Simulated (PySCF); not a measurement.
The PySCF input:
```python
from pyscf import gto, scf, dft, solvent

mol = gto.Mole()
mol.atom = '''
    C    -1.18798134   -0.16440663   -0.70642776
    C    -0.01211599    0.00068219    0.24235968
    C     1.25255889    0.16077059   -0.58533617
    O    -0.07067121    0.00397915    1.41365717
    H    -1.27960730   -1.23722056   -0.90299999
    H    -1.05525499    0.36121295   -1.64919135
    H    -2.07699595    0.19354086   -0.17914396
    H     2.08445267   -0.19396071    0.02998491
    H     1.21437183   -0.37017204   -1.53367002
    H     1.36363402    1.23248944   -0.77781142
'''
mol.basis = '6-31g*'
mol.charge = 1
mol.spin = 1
mol.verbose = 3
mol.build()

mf = dft.UKS(mol)
mf.xc = 'b3lyp'
mf = mf.PCM()
mf.with_solvent.method = 'IEF-PCM'
mf.with_solvent.eps = 2.3741
mf.kernel()
```

Problem. What number of basis functions does B3LYP/6-31G*, IEF-PCM(toluene) (PySCF) give?

Solution. 68

Problem. Give the total energy at the level B3LYP/6-31G*, IEF-PCM(toluene).

Solution. -192.856723 Ha

Problem. What Mulliken (on the basis functions themselves) charges in atom order does B3LYP/6-31G*, IEF-PCM(toluene) give?

Solution. C1 -0.53, C2 0.45, C3 -0.53, O4 -0.06, H5 0.29, H6 0.27, H7 0.27, H8 0.27, H9 0.27, H10 0.29

Problem. What is the computed HOMO energy (B3LYP/6-31G*, IEF-PCM(toluene))?

Solution. -12.67 eV

Problem. Estimate the nuclear repulsion energy that B3LYP/6-31G*, IEF-PCM(toluene) returns for this input.

Solution. 120.6051 Eh

These values belong to the state on which the SCF converged, which isn't shown to be the lowest.
